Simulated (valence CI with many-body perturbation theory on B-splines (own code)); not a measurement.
Energy levels of Cm¹⁵⁺

Level of theory: relativistic CI+MBPT: three valence electrons over a frozen Dirac-Fock core [Xe] 4f14 5d10, a basis of 7 s, 7 p, 7 d, 7 f, 4 g, 2 h functions for each j, with the one-electron correlation potential Σ1, the two-electron term Σ2, the three-electron term Σ3, Breit, model QED; selected CI, second order for the rest, scaled by the run's own slope (own B-spline code, finite nucleus).

No measured levels were compared; by estimate terms of the open shell hold to a few per cent of their energy, and close levels can change places; configurations with another count of f electrons can be misplaced by thousands of cm⁻¹. The lowest computed level is not the ground level that NIST lists (2F°5/2, for many ions itself from theory).

Levels 1 to 45 of 203, with energies above the lowest level, (6s^2 6p1/2) J=1/2. "Leading %" is the weight of the configuration and term that name the level; weights of strongly mixed levels are sums over their largest components and can fall short. In the jj column 3d3/2^4 stands for four electrons in 3d with j = 3/2. Lifetimes count E1, E2, E3, M1 and M2 decay at the calculated energies, and are blank where another channel may lead or the interval is too uncertain; long ones can be off by a factor of two.

| No. | Configuration | Term | J | E (cm⁻¹) | Leading % | g | Lifetime | Second component | Leading jj |
| --- | --- | --- | --- | --- | --- | --- | --- | --- | --- |
| 1 | 6s²6p | ²P° | 1/2 | 0 | 99 | 0.665 |  |  | 6s^2 6p1/2 (99 %) |
| 2 | 5f6s² | ²F° | 5/2 | 38827 | 99 | 0.856 | 541 ms |  | 5f5/2 6s^2 (99 %) |
| 3 | 5f6s² | ²F° | 7/2 | 55226 | 99 | 1.142 | 19.5 ms |  | 5f7/2 6s^2 (99 %) |
| 4 | 6s²6p | ²P° | 3/2 | 181440 | 99 | 1.333 | 15.1 μs |  | 6s^2 6p3/2 (99 %) |
| 5 | 6s6p² | ⁴P | 1/2 | 218610 | 58 | 2.210 | 253 ps | 27 % 6s6p² ²S | 6s 6p1/2^2 (95 %) |
| 6 | 5f6s6p | ⁴G | 5/2 | 231500 | 64 | 0.722 | 4.78 ns | 15 % 5f6s6p ⁴F | 5f5/2 6s 6p1/2 (98 %) |
| 7 | 5f6s6p | ⁴G | 7/2 | 244900 | 54 | 1.036 | 645 ps | 19 % 5f6s6p ⁴F | 5f5/2 6s 6p1/2 (75 %) |
| 8 | 5f6s6p | ⁴F | 3/2 | 248610 | 55 | 0.614 | 536 ps | 29 % 5f6s6p ²D | 5f5/2 6s 6p1/2 (93 %) |
| 9 | 5f6s6p | ⁴D | 5/2 | 250910 | 24 | 1.070 | 438 ps | 24 % 5f6s6p ⁴F | 5f5/2 6s 6p1/2 (86 %) |
| 10 | 5f6s6p | ⁴D | 7/2 | 252810 | 40 | 1.231 | 1.28 ns | 18 % 5f6s6p ²F | 5f7/2 6s 6p1/2 (81 %) |
| 11 | 5f6s6p | ⁴G | 9/2 | 263740 | 33 | 1.199 | 539 ps | 30 % 5f6s6p ⁴F | 5f7/2 6s 6p1/2 (90 %) |
| 12 | 5f6s6p | ²G | 7/2 | 271370 | 41 | 1.004 | 429 ps | 13 % 5f6s6p ⁴D | 5f7/2 6s 6p1/2 (77 %) |
| 13 | 5f6s6p | ²F | 5/2 | 271460 | 43 | 1.022 | 441 ps | 39 % 5f6s6p ²D | 5f7/2 6s 6p1/2 (86 %) |
| 14 | 5f²6s | ⁴H | 7/2 | 277710 | 84 | 0.714 | 2.70 ns | 7 % 5f6s6p ²G | 5f5/2^2 6s (77 %) |
| 15 | 5f²6s | ⁴H | 9/2 | 282490 | 80 | 0.979 | 24.4 ns | 11 % 5f²6s ²H | 5f5/2^2 6s (71 %) |
| 16 | 5f²6s | ⁴F | 3/2 | 286990 | 87 | 0.447 | 7.02 ns | 9 % 5f²6s ²D | 5f5/2^2 6s (79 %) |
| 17 | 5f²6s | ⁴F | 5/2 | 290600 | 81 | 1.042 | 18.1 ns | 9 % 5f²6s ²D | 5f5/2^2 6s (63 %) |
| 18 | 5f²6s | ⁴H | 11/2 | 292950 | 95 | 1.129 | 19.5 ms | 5 % 5f²6s ²H | 5f5/2 5f7/2 6s (92 %) |
| 19 | 5f²6s | ⁴F | 7/2 | 297720 | 92 | 1.214 | 3.97 μs | 4 % 5f²6s ²G | 5f5/2 5f7/2 6s (95 %) |
| 20 | 5f²6s | ⁴F | 9/2 | 299210 | 39 | 1.155 | 10.3 ns | 29 % 5f²6s ²G | 5f5/2 5f7/2 6s (77 %) |
| 21 | 5f²6s | ⁴H | 13/2 | 302910 | 93 | 1.220 | 35.0 ms | 6 % 5f²6s ²I | 5f7/2^2 6s (64 %) |
| 22 | 5f²6s | ²H | 9/2 | 305060 | 65 | 1.034 | 60.2 ns | 29 % 5f²6s ⁴F | 5f5/2 5f7/2 6s (81 %) |
| 23 | 5f²6s | ²F | 5/2 | 308330 | 42 | 1.084 | 10.9 ns | 25 % 5f²6s ²D | 5f5/2 5f7/2 6s (64 %) |
| 24 | 5f²6s | ²G | 7/2 | 308650 | 66 | 0.941 | 3.06 ns | 19 % 5f²6s ²F | 5f5/2 5f7/2 6s (79 %) |
| 25 | 5f²6s | ⁴P | 1/2 | 312990 | 92 | 2.595 | 4.91 ns | 5 % 5f²6s ²S | 5f5/2^2 6s (64 %) |
| 26 | 5f²6s | ⁴P | 3/2 | 315150 | 68 | 1.438 | 13.8 ns | 24 % 5f²6s ²D | 5f5/2 5f7/2 6s (89 %) |
| 27 | 5f²6s | ²F | 5/2 | 316190 | 44 | 1.220 | 113 ns | 43 % 5f²6s ⁴P | 5f5/2 5f7/2 6s (99 %) |
| 28 | 5f²6s | ²G | 9/2 | 317090 | 58 | 1.155 | 5.83 μs | 29 % 5f²6s ⁴F | 5f7/2^2 6s (88 %) |
| 29 | 5f²6s | ²H | 11/2 | 317450 | 63 | 1.032 | 29.0 ms | 34 % 5f²6s ²I | 5f5/2 5f7/2 6s (78 %) |
| 30 | 5f²6s | ²D | 3/2 | 321320 | 49 | 1.129 | 5.33 ns | 29 % 5f²6s ⁴P | 5f5/2 5f7/2 6s (65 %) |
| 31 | 5f²6s | ²I | 13/2 | 325990 | 93 | 1.086 | 12.1 ms | 6 % 5f²6s ⁴H | 5f5/2 5f7/2 6s (64 %) |
| 32 | 5f²6s | ²F | 7/2 | 326770 | 78 | 1.099 | 30.8 ns | 17 % 5f²6s ²G | 5f7/2^2 6s (86 %) |
| 33 | 5f²6s | ²I | 11/2 | 328590 | 65 | 0.982 | 8.01 ms | 32 % 5f²6s ²H | 5f7/2^2 6s (69 %) |
| 34 | 5f²6s | ²D | 5/2 | 332560 | 50 | 1.339 | 15.2 ns | 41 % 5f²6s ⁴P | 5f7/2^2 6s (97 %) |
| 35 | 5f²6s | ²P | 1/2 | 333530 | 92 | 0.794 | 8.80 ns | 4 % 5f²6s ²S | 5f5/2 5f7/2 6s (78 %) |
| 36 | 5f²6s | ²P | 3/2 | 343970 | 82 | 1.252 | 84.3 ns | 15 % 5f²6s ²D | 5f7/2^2 6s (70 %) |
| 37 | 5f²6s | ²S | 1/2 | 369260 | 88 | 1.959 | 241 ns | 6 % 5f²6s ²P | 5f7/2^2 6s (83 %) |
| 38 | 6s6p² | ⁴P | 3/2 | 374310 | 89 | 1.653 | 1.36 ns | 7 % 6s6p² ²D | 6s 6p1/2 6p3/2 (97 %) |
| 39 | 6s6p² | ²D | 5/2 | 391930 | 53 | 1.345 | 368 ps | 39 % 6s6p² ⁴P | 6s 6p1/2 6p3/2 (91 %) |
| 40 | 6s6p² | ²D | 3/2 | 411020 | 46 | 0.919 | 29.2 ps | 22 % 6s6p² ²P | 6s 6p1/2 6p3/2 (69 %) |
| 41 | 5f6s6p | ⁴F | 7/2 | 411390 | 45 | 1.145 | 1.30 ns | 26 % 5f6s6p ⁴G | 5f5/2 6s 6p3/2 (96 %) |
| 42 | 5f6s6p | ⁴F | 5/2 | 413920 | 44 | 1.075 | 481 ps | 27 % 5f6s6p ⁴D | 5f5/2 6s 6p3/2 (95 %) |
| 43 | 5f6s6p | ⁴G | 9/2 | 418070 | 53 | 1.227 | 177 ns | 38 % 5f6s6p ⁴F | 5f5/2 6s 6p3/2 (64 %) |
| 44 | 6s6p² | ²P | 1/2 | 419010 | 66 | 1.115 | 14.0 ps | 23 % 6s6p² ⁴P | 6s 6p1/2 6p3/2 (88 %) |
| 45 | 5f6s6p | ⁴D | 3/2 | 420050 | 64 | 1.026 | 133 ps | 15 % 5f6s6p ⁴F | 5f5/2 6s 6p3/2 (76 %) |

The ionisation energy to 6s² ¹S0 of the next ion comes out as 269.2 eV (NIST: 272 ± 14 eV (theoretical)). All 203 levels together are meant to be complete up to 768040 cm⁻¹.

Run time: the calculation behind this took 2.3 min (wall time) on one thread of Intel Xeon at 2.3 GHz. The host was shared, so the time is rough.
